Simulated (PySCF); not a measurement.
## 15N chemical shifts

No solvent model, equivalent nuclei averaged, no relativistic terms, a single conformation. GIAO PBE0/pcSseg-1 shieldings; coordinates at the GFN2-xTB level; PySCF 2.14.

Shieldings were converted by a linear fit to measured shifts: 15N: δ = -148.07 − 0.921σ (rms 6.3 ppm, 71 shifts vs CH3NO2, solution or neat liquid). A few per cent of atoms miss by over 2 rms, more outside the fitted compound classes.

Question: Give the 15N shifts of `F/C=C\c1ccn[nH]1`, `C[C@@H](CC#N)C(=O)C[SiH3]`, `Cc1nnsc1C1CC1`, `O=Cc1cc([SiH3])nn1C1CC1`.

Answer: 
```
                                                                  compound                             environment  δ (ppm)
                        [F:1]/[CH:2]=[CH:3]\[c:4]1[cH:5][cH:6][n:7][nH:8]1  N7: pyridine-type nitrogen of an azole    -72.5
                        [F:1]/[CH:2]=[CH:3]\[c:4]1[cH:5][cH:6][n:7][nH:8]1          N8: pyrrole-type ring nitrogen   -188.7
                                                 C[C@@H](CC#N)C(=O)C[SiH3]                        nitrile nitrogen   -116.9
                  [CH3:1][c:2]1[n:3][n:4][s:5][c:6]1[CH:7]1[CH2:8][CH2:9]1  N3: pyridine-type nitrogen of an azole     46.6
                  [CH3:1][c:2]1[n:3][n:4][s:5][c:6]1[CH:7]1[CH2:8][CH2:9]1  N4: pyridine-type nitrogen of an azole      8.5
[O:1]=[CH:2][c:3]1[cH:4][c:5]([SiH3:6])[n:7][n:8]1[CH:9]1[CH2:10][CH2:11]1  N7: pyridine-type nitrogen of an azole    -56.5
[O:1]=[CH:2][c:3]1[cH:4][c:5]([SiH3:6])[n:7][n:8]1[CH:9]1[CH2:10][CH2:11]1          N8: pyrrole-type ring nitrogen   -156.3
```

Timing: 4 timed runs behind this (PBE0/pcSseg-1 NMR shielding; inputs of 13 to 21 atoms) took 30 s to 2 min of wall time each, on one thread of Arm Neoverse V2 or Intel Xeon 6975P-C (where recorded). Some hosts were shared with other jobs, which can slow a run.
